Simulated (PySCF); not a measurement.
GeCl(vinyl)3, C6H9ClGe.
Structure used (PBE0-D3(BJ)/def2-SVP), in Å, numbered top down from 1:
```
atom  x, y, z in Å
Ge1    0.0062   -0.0118   -0.0140
Cl2    0.0371   -0.0134    2.1671
C3     1.8275   -0.3041   -0.6047
C4     2.8630   -0.4370    0.2271
H5     1.9962   -0.3575   -1.6884
H6     2.7303   -0.3897    1.3134
H7     3.8823   -0.5989   -0.1405
C8    -0.6645    1.7202   -0.5639
C9    -1.0206    2.6816    0.2906
H10   -0.7535    1.8989   -1.6436
H11   -0.9474    2.5377    1.3741
H12   -1.3997    3.6498   -0.0551
C13   -1.1725   -1.4470   -0.5640
C14   -1.8518   -2.2160    0.2894
H15   -1.2763   -1.6194   -1.6435
H16   -1.7718   -2.0757    1.3729
H17   -2.5130   -3.0181   -0.0570
```

Jobs on this species (17 atoms, 94 electrons) with PySCF (density fitting). Hardware of each: an Intel Xeon at 2.50 GHz with one thread, no GPU (shared host). The host was shared with other jobs, so the times are rough. Peak memory is the resident size of the whole Python process, interpreter and libraries included.

```csv
level and settings,work,basis functions,SCF cycles,wall time,peak memory
PBE0/pcSseg-1 (pcSseg-2 on Ge),"shieldings, charges and field gradients, density and orbital grids written",234,?,?,?
"delta-SCF UKS SCAN, pcX-2 on the ionised atom, pcseg-1 elsewhere, spin-free X2C","ΔSCF core ionisation, 4 holes",216,?,?,?
PBE/pcSseg-1 (pcSseg-2 on Ge),shieldings,234,?,?,?
PBE0/def2-SVPD,"15 singlets by full TDDFT, 4 Tamm–Dancoff triplets, polarisability, density and orbital grids written",257,11,4.2 min,1.2 GiB
"PBE0-D3(BJ)/def2-SVP, grid level 1",geometry optimisation from a GFN2-xTB start shaken at random,179,60,6.4 min,0.77 GiB
```

**Question.** Fill in the missing figures.

**Answer.** 
- PBE0/pcSseg-1 (pcSseg-2 on Ge); shieldings, charges and field gradients, density and orbital grids written: 3.2 min, 1.3 GiB, 12 SCF cycles
- delta-SCF UKS SCAN, pcX-2 on the ionised atom, pcseg-1 elsewhere, spin-free X2C; ΔSCF core ionisation, 4 holes: 2.3 min, 0.81 GiB, 68 SCF cycles
- PBE/pcSseg-1 (pcSseg-2 on Ge); shieldings: 3.0 min, 1.2 GiB, 13 SCF cycles

**Question.** What do all jobs in the table cost together?

**Answer.** About 19 min; the longest takes about 34 % of that, and about 2.8 times as long as the shortest.
